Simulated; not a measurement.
Ionisation ladder of gold, from Au XXIII to Au XLIV. Each ion is in the ground configuration listed by NIST, and IE = E(next ion) - E(this ion). Method: scalar-relativistic Kohn-Sham, PBEsol, spin-polarised, spherical densities, finite nucleus; open shells are filled with parallel spins first (spin-orbit coupling, left out, can overturn this in heavy ions); Fermi nuclear charge, rms radius 5.4371 fm; computed with a radial shooting solver on a logarithmic mesh with Libxc functionals.

| species | configuration | E (hartree) | IE, Delta-SCF (eV) | -e(HOMO) (eV) | HOMO | <r> HOMO (bohr) | IE, NIST (eV) | kind | error (eV) |
|---|---|---|---|---|---|---|---|---|---|
| Au XXIII | [Kr] 4d10 4f11 | -18803.3177 | 659.48 | 636.47 | 4f down | 0.446 | 650 | theory | +9.5 |
| Au XXIV | [Kr] 4d10 4f10 | -18779.0823 | 706.42 | 682.87 | 4f down | 0.439 | 710 | theory | -3.6 |
| Au XXV | [Kr] 4d10 4f9 | -18753.1220 | 754.44 | 730.37 | 4f down | 0.432 | 760 | theory | -5.6 |
| Au XXVI | [Kr] 4d10 4f8 | -18725.3969 | 803.51 | 778.94 | 4f down | 0.426 | 820 | theory | -16.5 |
| Au XXVII | [Kr] 4d10 4f7 | -18695.8685 | 866.11 | 840.58 | 4f up | 0.417 | 870 | theory | -3.9 |
| Au XXVIII | [Kr] 4d10 4f6 | -18664.0395 | 918.18 | 892.13 | 4f up | 0.412 | 930 | theory | -11.8 |
| Au XXIX | [Kr] 4d10 4f5 | -18630.2970 | 971.29 | 944.74 | 4f up | 0.406 | 990 | theory | -18.7 |
| Au XXX | [Kr] 4d10 4f4 | -18594.6028 | 1025.4 | 998.38 | 4f up | 0.401 | 1040 | theory | -14.6 |
| Au XXXI | [Kr] 4d10 4f3 | -18556.9194 | 1080.5 | 1053.0 | 4f up | 0.396 | 1100 | theory | -19.5 |
| Au XXXII | [Kr] 4d10 4f2 | -18517.2101 | 1136.6 | 1108.7 | 4f up | 0.391 | 1150 | theory | -13.4 |
| Au XXXIII | [Kr] 4d10 4f1 | -18475.4393 | 1193.7 | 1165.3 | 4f up | 0.386 | 1210 | theory | -16.3 |
| Au XXXIV | [Kr] 4d10 | -18431.5726 | 1485.2 | 1458.8 | 4d | 0.403 | 1475 | theory | +10.2 |
| Au XXXV | [Kr] 4d9 | -18376.9914 | 1540.3 | 1513.6 | 4d down | 0.400 | 1527 | theory | +13.3 |
| Au XXXVI | [Kr] 4d8 | -18320.3873 | 1595.8 | 1568.9 | 4d down | 0.397 | 1584 | theory | +11.8 |
| Au XXXVII | [Kr] 4d7 | -18261.7445 | 1651.6 | 1624.6 | 4d down | 0.394 | 1644 | theory | +7.6 |
| Au XXXVIII | [Kr] 4d6 | -18201.0496 | 1707.7 | 1680.6 | 4d down | 0.391 | 1702 | theory | +5.7 |
| Au XXXIX | [Kr] 4d5 | -18138.2917 | 1778.9 | 1750.9 | 4d up | 0.388 | 1758 | theory | +20.9 |
| Au XL | [Kr] 4d4 | -18072.9167 | 1837.2 | 1809.0 | 4d up | 0.385 | 1845 | theory | -7.8 |
| Au XLI | [Kr] 4d3 | -18005.4000 | 1895.9 | 1867.5 | 4d up | 0.383 | 1904 | theory | -8.1 |
| Au XLII | [Kr] 4d2 | -17935.7263 | 1955.0 | 1926.4 | 4d up | 0.380 | 1967 | theory | -12.0 |
| Au XLIII | [Kr] 4d1 | -17863.8828 | 2014.3 | 1985.6 | 4d up | 0.378 | 2026 | theory | -11.7 |
| Au XLIV | [Kr] | -17789.8592 | 2302.2 | 2274.2 | 4p | 0.378 | 2261 | theory | +41.2 |

Reference values: NIST Atomic Spectra Database (exp. = measured, semi-emp. = semi-empirical, theory = theoretical value adopted there). The ionisation energy per charge of the ion left behind rises most, in proportion, at Au XXXIV ([Kr] 4d10), from 36.172 to 43.683 eV. Open shells are spherical and high-spin; term and fine-structure splittings are not resolved. Spin-orbit splitting is averaged out at the scalar-relativistic level.

Time and hardware: 23 timed runs behind this took 0.18 to 0.23 s of wall time each (median 0.2 s), on one thread (processor not recorded).
